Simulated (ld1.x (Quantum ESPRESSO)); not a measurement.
# Sc (Z = 21): TM pseudisation with PBEsol, scalar-relativistic reference atom.

The input file (ld1.x (Quantum ESPRESSO) 7.5):

```
&input
   title='Sc', zed=21., rel=1, dft='PBESOL', iswitch=3,
   config='[Ar] 3d1 4s1 4p1',
   nld=3, rlderiv=3.00, eminld=-5.0, emaxld=5.0, deld=0.02
 /
 &inputp
   pseudotype=2, tm=.true., lloc=2,
   nlcc=.true., new_core_ps=.true., rcore=1.90,
   file_pseudopw='Sc.UPF', file_wfcaegen='ae.wfc', file_wfcncgen='nc.wfc', file_beta='beta', file_chi='chi'
 /
3
4S  1  0   1.00   0.00  2.75  2.75  0.0
3P  2  1   6.00   0.00  1.90  1.90  0.0
3D  3  2   1.00   0.00  2.40  2.40  0.0
 &test
   configts(1)='3p6 3d1 4s1 4p1'
 /
```

Command:

```bash
ld1.x < Sc.in > Sc.out
```

Resulting log (shortened: banner, matrices, multipoles, cross overlaps and the repeated all-electron block are left out):

```
Program LD1 v.7.5
     --------------------------- All-electron run ----------------------------

     Sc
     scalar relativistic calculation

     atomic number is 21.00
     dft =PBESOL   lsd =0 sic =0 latt =0  beta=0.20 tr2=1.0E-14
     Exchange-correlation= PBESOL
                           (   1   4  10   8   0   0   0)
     mesh =1173 r(mesh) = 100.03074 a.u. xmin = -7.00 dx = 0.01250
     1 Ry =  13.60569312 eV, c = 137.03599908

     n l     nl                  e(Ry)          e(Ha)          e(eV)
     1 0     1S 1( 2.00)      -322.8731      -161.4365     -4392.9122
     2 0     2S 1( 2.00)       -34.9075       -17.4538      -474.9413
     2 1     2P 1( 6.00)       -28.6077       -14.3039      -389.2281
     3 0     3S 1( 2.00)        -4.1283        -2.0641       -56.1684
     3 1     3P 1( 6.00)        -2.5602        -1.2801       -34.8333
     3 2     3D 1( 1.00)        -0.3215        -0.1608        -4.3743
     4 0     4S 1( 1.00)        -0.3580        -0.1790        -4.8709
     4 1     4P 1( 1.00)        -0.1490        -0.0745        -2.0274

     final scf error:  9.1E-15 reached in  24 iterations

     Etot =   -1526.086926 Ry,    -763.043463 Ha,  -20763.470388 eV

     Ekin =    1537.464630 Ry,     768.732315 Ha,   20918.271938 eV
     Encl =   -3625.475284 Ry,   -1812.737642 Ha,  -49327.104132 eV
     Eh   =     637.729290 Ry,     318.864645 Ha,    8676.749022 eV
     Exc  =     -75.805562 Ry,     -37.902781 Ha,   -1031.387216 eV

     normalization and overlap integrals

     s(1S/1S) =  1.000000  <r> =   0.0731  <r2> =    0.0072  r(max) =   0.0476
     s(2S/2S) =  1.000000  <r> =   0.3439  <r2> =    0.1400  r(max) =   0.2845
     s(2P/2P) =  1.000000  <r> =   0.3079  <r2> =    0.1171  r(max) =   0.2329
     s(3S/3S) =  1.000000  <r> =   1.0755  <r2> =    1.3349  r(max) =   0.9213
     s(3P/3P) =  1.000000  <r> =   1.1681  <r2> =    1.6086  r(max) =   0.9685
     s(3D/3D) =  1.000000  <r> =   1.7914  <r2> =    4.3519  r(max) =   1.0974
     s(4S/4S) =  1.000000  <r> =   3.6493  <r2> =   15.2832  r(max) =   3.0587
     s(4P/4P) =  1.000000  <r> =   4.8258  <r2> =   27.0606  r(max) =   3.9768

     ------------------------ End of All-electron run ------------------------

     --------------------- Generating NC pseudopotential ---------------------

      Generating local pot.: lloc=2, matching radius rcloc =   2.4000

      Computing core charge for nlcc:

       r > 1.90 : true rho core
      Core charge pseudized with two Bessel functions
      Integrated core pseudo-charge :   2.58

      Wfc   4S  rcut= 2.733  Using Troullier-Martins method

      Wfc   3P  rcut= 1.879  Using Troullier-Martins method

     ------------------- End of pseudopotential generation -------------------

     Computing logarithmic derivative in   3.00191
     Computing logarithmic derivative in   3.00191
     Computing the partial wave expansion
     R is outside the sphere for l=    0 j= 0.00
     R is outside the sphere for l=    1 j= 0.00
       no projector for channel:   2

     ---------------------- Testing the pseudopotential ----------------------

     Sc
     scalar relativistic calculation

     atomic number is 21.00   valence charge is  9.00
     dft =PBESOL   lsd =0 sic =0 latt =0  beta=0.20 tr2=1.0E-14
     mesh =1173 r(mesh) = 100.03074 xmin = -7.00 dx = 0.01250

     n l     nl             e AE (Ry)        e PS (Ry)    De AE-PS (Ry)
     2 1     3P   1( 6.00)       -2.56020       -2.56020        0.00000
     3 2     3D   1( 1.00)       -0.32150       -0.32150        0.00000
     1 0     4S   1( 1.00)       -0.35800       -0.35800        0.00000
     3 1     4P   1( 1.00)       -0.14901       -0.13746       -0.01155  !

     eps = 1.3E-15  iter = 21

     Etot =   -1526.086926 Ry,    -763.043463 Ha,  -20763.470388 eV
     Etotps =   -59.651154 Ry,     -29.825577 Ha,    -811.595298 eV

     Ekin =      30.089426 Ry,      15.044713 Ha,     409.387492 eV
     Encl =    -132.937148 Ry,     -66.468574 Ha,   -1808.702044 eV
     Ehrt =      43.895114 Ry,      21.947557 Ha,     597.223456 eV
     Ecxc =     -11.035396 Ry,      -5.517698 Ha,    -150.144214 eV
     (Ecc =      -1.425826 Ry,      -0.712913 Ha,     -19.399355 eV)
     Epseu=      10.336850 Ry,       5.168425 Ha,     140.640011 eV

     ---------------------- End of pseudopotential test ----------------------
```

Note: ghost state, extra bound levels that the all-electron valence spectrum of the same l lacks: s at -71.1 eV. A true bound ghost makes a file unfit for plane-wave use. ld1.x takes every shell without a wave as core, so the model core holds the 4p electrons as well and exchange and correlation see them twice. This cancels in the reference configuration, but the file is broken for other ones, and its errors say nothing about a proper core correction.

Generation and configuration tests took about 2 s on one core of a shared server CPU.
